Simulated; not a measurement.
Species: C6H6B, SMILES `[BH-]c1ccccc1` (charge -1, multiplicity 1).

Give a relaxed geometry from PBE-D3(BJ)/def2-SVPD.

One answer among several that fit: the end point of this relaxation (other conformers can exist; outside a Z-matrix the atoms follow the SMILES, hydrogens last).
Z-matrix (Å, degrees):
```
C
C 1 1.4445
C 2 1.3958 1 122.53
H 2 1.1033 3 118.61 1 179.05
H 3 1.1038 2 118.86 4 -1.39
C 3 1.4148 5 119.58 2 -179.97
H 6 1.1002 3 121.31 5 1.20
C 6 1.4148 7 121.31 3 -178.93
C 8 1.3958 6 121.56 7 178.77
H 9 1.1033 8 118.61 6 -178.58
H 8 1.1038 9 118.86 10 1.38
B 1 1.5194 2 122.74 4 -1.54
H 12 1.2332 1 116.56 2 91.72
```
